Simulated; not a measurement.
Problem. The mean radii <r> (bohr) of the occupied orbitals of an atom or ion are listed with their occupations. Calculated with a radial shooting solver on a logarithmic mesh with Libxc functionals: non-relativistic Kohn-Sham, LDA (Slater exchange, Perdew-Wang correlation), spin-unpolarised, spherical densities, point nucleus.

orbital  occ.      <r>
1s          2  0.01756
2s          2  0.07127
2p          1  0.05979

Name the element and its charge.

Solution. Z = 86, radon, charge +81: Rn81+ in [He] 2s2 2p1. The 1s radius gives Z: for a bare nucleus <r> = 1.5/Z, 0.01744 bohr for Z = 86, and screening makes it slightly larger (0.01756 here). The occupations add up to 5, and the charge is Z minus that.

The run behind this took 0.03 s of wall time on one thread (processor not recorded).
